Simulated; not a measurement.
The gradient vanishes at this geometry of C2H3FSi2 (point group C2).

```xyz
8

F     -1.7986     1.2430    -1.6472
C     -0.9688    -0.1830     0.9323
Si     0.7687    -0.5313     0.7040
C      0.9788     0.1757    -0.9232
Si    -0.7471     0.5162    -0.6842
H     -1.6818    -0.1496     1.7450
H      1.7499    -1.2088     1.6028
H      1.6988     0.1378    -1.7295
```
Charge 0, spin multiplicity 1.

Problem. Is this stationary point a minimum or a saddle point for PBE/def2-TZVP, restricted? Give the evidence from the Hessian.

Solution. Minimum. Harmonic wavenumbers (cm⁻¹): 110, 199, 240, 322, 474, 515, 560, 568, 658, 703, 812, 851, 912, 992, 997, 2172, 3232, 3233. Another start of this set ends 16.2 kcal/mol lower at this level (F[SiH2]C1=[Si]=C1; Cs).
